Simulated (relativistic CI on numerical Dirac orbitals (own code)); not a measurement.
# Fm: sensitivity of the levels to the model

Base calculation: Dirac-Coulomb-Breit CI, orbitals from a KLI potential per configuration, QED by a radiative potential, valence Slater integrals scaled by 0.85, P86 correlation energy added to each configuration.

Configurations in the expansion (outside the closed core [Rn]): 5f¹²7s², 5f¹²7s7p, 5f¹²7s7d, 5f¹²7s6d, 5f¹³7s, 5f¹²7s8s, 5f¹¹7s²6d, 5f¹³7p, 5f¹²7s8p, 5f¹²6d7p, 5f¹²7s9s, 5f¹¹7s²7p, 5f¹²7s6f, 5f¹⁴, 5f¹²7s9p, 5f¹²7s8d, 5f¹³6d, 5f¹²7s10s, 5f¹²7s7f, 5f¹²7s5g, 5f¹²7s10p, 5f¹¹7s²8p, 5f¹³7d, 5f¹¹7s²9s, 5f¹¹7s²6f, 5f¹¹7s²9p, 5f¹¹7s²8d, 5f¹¹7s²10s, 5f¹¹7s6d8s, 5f¹¹7s²5g, 5f¹¹7s²10p. Double excitations out of closed p, d and f shells are left out; levels of such configurations are missing from the list, as are those of other unlisted configurations, and high levels can miss mixing partners.

Variants: (1) Slater integrals left unscaled; (2) no correlation estimate; (3) QED terms removed. Shifts of the energy above 5f¹²7s² ³H6, in cm⁻¹, for the lowest level and the first level of each name with at least 55 % of one term (blank where a level changes its place among those of its configuration and J or its character, or is not in the variant):

```tsv
Level	Base	Δ(1)	Δ(2)	Δ(3)
5f¹²7s² ³H6	0.0	0.0	0.0	0.0
5f¹²7s² ³F4	3295.3	+673.1	-10.0	+1.8
5f¹¹7s²6d ⁵G°6	11465.4	-2795.9	-3017.0	-226.0
5f¹¹7s²6d ⁵H°7	12522.4	-2670.7	-3014.9	-228.5
5f¹²7s7p ⁵G°6	12861.2	-977.8	-1571.0	+88.0
5f¹²7s² ³H5	13178.1	+50.3	-11.4	-49.8
5f¹¹7s²6d ⁵L°10	14595.9	-2354.9	-3017.0	-241.9
5f¹¹7s²7p ⁵H7	14991.4	-2198.3	-5163.7	-308.6
5f¹¹7s²6d ⁵K°9	15914.1	-2153.6	-3010.9	-242.5
5f¹²7s7p ⁵I°8	17473.3	-561.5	-1622.0	+66.3
5f¹²7s² ³F3	17564.3	+791.3	-23.6	-50.4
5f¹²7s7p ⁵H°7	18387.6	-336.9	-1577.4	+88.5
5f¹²7s6d ⁵F5	19326.3	-986.6	-239.6	+118.0
5f¹²7s6d ⁵K9	20740.6	-396.6	-226.2	+109.1
5f¹²7s6d ⁵G6	21153.3	-566.6	-292.4	+116.2
5f¹¹7s²7p ⁵K9	21812.3	-2166.9	-5193.8	-301.7
5f¹¹7s²7p ³H6	22131.0	-2011.6	-5123.7	-294.2
5f¹²7s6d ⁵H7	22734.6	-308.5	-384.3	+67.7
5f¹²7s6d ⁵I8	22825.0	-237.5	-369.7	+55.2
5f¹²7s7p ³I°7	23125.0	-288.8	-2094.8	+16.1
```

Correlation outside the listed configurations is missing or only estimated: errors of thousands of cm⁻¹ between configurations and terms are usual at this charge. Rates and lifetimes follow the computed energies and can be off by large factors. The fine structure of a lone outer electron comes out too small, for d and f at times inverted, and misplaced configurations move strength between like terms.

Ionisation energy from the two ground configurations alone: base 5.979 eV; Slater integrals left unscaled 5.969 eV; no correlation estimate 5.228 eV; QED terms removed 5.988 eV. The NIST ASD value (semi-empirical) is 6.5 eV. The gap of more than 2 % comes from missing correlation, or from a tabulated value that is itself an estimate.

LS names give the leading component of a level, which can be under half, so a name can repeat, a term be missing and a line seem to break the LS rules.

Time and hardware: 4 timed runs behind this needed 16 to 19 s of wall time each, on one thread of Intel Xeon Platinum 8259CL (Skylake/Cascade Lake). The hosts were shared with other jobs, which can slow a run.
